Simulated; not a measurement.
Results of a calculation; reference values are marked as such.
Au LV, 25 electrons, occupied as [Ar] 3d7. Level of theory: scalar-relativistic Kohn-Sham, BLYP, spin-unpolarised, spherical densities, point nucleus (a radial shooting solver on a logarithmic mesh with Libxc functionals).

Normalised radial functions P(r) = r R(r), r in bohr:

| r | 4s |
|---|---|
| 0.0008095 | 0.1949 |
| 0.0009054 | 0.2117 |
| 0.001021 | 0.2310 |
| 0.001151 | 0.2517 |
| 0.001298 | 0.2738 |
| 0.001463 | 0.2973 |
| 0.00165 | 0.3221 |
| 0.001845 | 0.3464 |
| 0.002081 | 0.3734 |
| 0.002346 | 0.4014 |
| 0.002645 | 0.4298 |
| 0.002982 | 0.4584 |
| 0.003362 | 0.4866 |
| 0.003761 | 0.5119 |
| 0.00424 | 0.5371 |
| 0.004781 | 0.5592 |
| 0.00539 | 0.5771 |
| 0.006078 | 0.5893 |
| 0.006853 | 0.5939 |
| 0.007665 | 0.5898 |
| 0.008642 | 0.5743 |
| 0.009744 | 0.5452 |
| 0.01099 | 0.5002 |
| 0.01239 | 0.4372 |
| 0.01385 | 0.3607 |
| 0.01562 | 0.2588 |
| 0.01761 | 0.1362 |
| 0.01986 | -0.0057 |
| 0.02239 | -0.1635 |
| 0.02525 | -0.3314 |
| 0.02824 | -0.4895 |
| 0.03184 | -0.6496 |
| 0.0359 | -0.7857 |
| 0.04047 | -0.8809 |
| 0.04563 | -0.9171 |
| 0.05145 | -0.8776 |
| 0.05755 | -0.7609 |
| 0.06489 | -0.5452 |
| 0.07316 | -0.2418 |
| 0.08249 | 0.1281 |
| 0.093 | 0.5266 |
| 0.104 | 0.8767 |
| 0.1173 | 1.1673 |
| 0.1322 | 1.3060 |
| 0.1491 | 1.2393 |
| 0.1681 | 0.9425 |
| 0.1895 | 0.4330 |
| 0.212 | -0.1771 |
| 0.239 | -0.8745 |
| 0.2695 | -1.4924 |
| 0.3039 | -1.9136 |
| 0.3426 | -2.0663 |
| 0.3863 | -1.9471 |
| 0.4321 | -1.6482 |
| 0.4872 | -1.2288 |
| 0.5493 | -0.8124 |
| 0.6193 | -0.4679 |
| 0.6983 | -0.2274 |
| 0.7873 | -0.0930 |
| 0.8806 | -0.0342 |
| 0.9929 | -0.0096 |
| 1.119 | -0.0022 |

4s (empty): eigenvalue -3244.2 eV, 3 radial nodes at r = 0.0198, 0.0793, 0.206 bohr, <r> = 0.347 bohr, 90 % of the charge inside 0.490 bohr.

The run behind this needed 0.1 s on one thread (processor not recorded).
